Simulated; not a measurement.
WS2(OMe)2 (C₂H₆O₂S₂W). Charge 0, multiplicity 1. Geometry PBE-D4/def2-SVP, basis def2-TZVP.

Cartesian coordinates in Å:
```
C 2.5478 -0.3741 1.5032
C -2.8314 0.5634 -0.7450
O 1.2420 -0.1088 1.0373
O -1.5858 0.3180 -0.1277
S 0.2676 -2.0965 -1.4020
S 0.9876 1.2675 -1.9501
W 0.1897 -0.1309 -0.5091
H 2.8319 -1.4257 1.2834
H 2.5727 -0.2121 2.6010
H 3.2778 0.3093 1.0183
H -2.7397 1.3795 -1.4938
H -3.5606 0.8654 0.0352
H -3.1996 -0.3550 -1.2509
```

| run | HOMO (eV) | LUMO (eV) |
| --- | --- | --- |
| A | -5.74 | -3.05 |
| B | -7.74 | -1.58 |
| C | -6.82 | -2.42 |
| D | -7.00 | -2.42 |

In the def2 sets W takes a core potential; there is no spin–orbit coupling. No other spin state of charge 0 was run. Another isomer (singlet) lies 0.28 eV lower at PBE0-D4/def2-TZVP; other spin states weren't run for this one.

Q: The runs used BHLYP, PBE, PBE0, r2SCAN0. Estimate which is which.

A: A PBE (0 % exact exchange); B BHLYP (50 % exact exchange); C PBE0 (25 % exact exchange); D r2SCAN0 (25 % exact exchange). Exact exchange lowers occupied and raises empty levels; among semilocal functionals meta-GGAs tend to open the gap a little, and such runs are hard to tell apart. The gap grows from 2.69 eV (PBE) to 6.15 eV (BHLYP).

Cost: 4 timed runs behind this (inputs of 13 atoms) took 5 to 12 s of wall time each, on 4 threads of Arm Neoverse V1. Among them: PBE-D4/def2-TZVP single point, 5 s; PBE0-D4/def2-TZVP single point, 7.5 s. This isn't a like-for-like benchmark. The hosts were shared, so the times are rough. The program was a development build.
